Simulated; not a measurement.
Fm2+, 98 electrons, occupied as [Rn] 5f12. Calculated with a radial shooting solver on a logarithmic mesh with Libxc functionals: Dirac Kohn-Sham, PBEsol, spin-unpolarised, spherical densities, finite nucleus; open shells fill j = l - 1/2 first; Fermi nuclear charge, rms radius 5.89 fm (estimated from 0.836 A^(1/3) + 0.57 fm).

Normalised radial functions P(r) = r R(r) (large component), r in bohr:

r,5d3/2,5f7/2
0.001413,0.0003,0.0000
0.0019,0.0005,0.0000
0.002554,0.0009,0.0000
0.003406,0.0018,0.0000
0.00458,0.0035,0.0000
0.006158,0.0069,0.0000
0.008279,0.0137,0.0001
0.01113,0.0270,0.0003
0.01485,0.0512,0.0008
0.01996,0.0962,0.0023
0.02683,0.1723,0.0064
0.03608,0.2871,0.0166
0.04851,0.4301,0.0405
0.06521,0.5473,0.0911
0.08698,0.5295,0.1808
0.1169,0.2530,0.3188
0.1572,-0.2729,0.4680
0.2114,-0.7358,0.5297
0.2842,-0.6464,0.3751
0.3821,0.1367,-0.0396
0.5096,1.0397,-0.5565
0.6852,1.3738,-0.9374
0.9212,1.0045,-0.9971
1.239,0.4579,-0.8055
1.665,0.1298,-0.5347
2.239,0.0213,-0.3003
2.986,0.0019,-0.1432
4.015,0.0001,-0.0528
5.397,0.0000,-0.0136

5d3/2: eigenvalue -158.83 eV, 2 radial nodes at r = 0.136, 0.367 bohr, <r> = 0.728 bohr, 90 % of the charge inside 1.06 bohr. 5f7/2: eigenvalue -18.549 eV, 1 radial node at r = 0.373 bohr, <r> = 1.13 bohr, 90 % of the charge inside 1.84 bohr.

The run behind this took 0.18 s of wall time on one thread (processor not recorded).
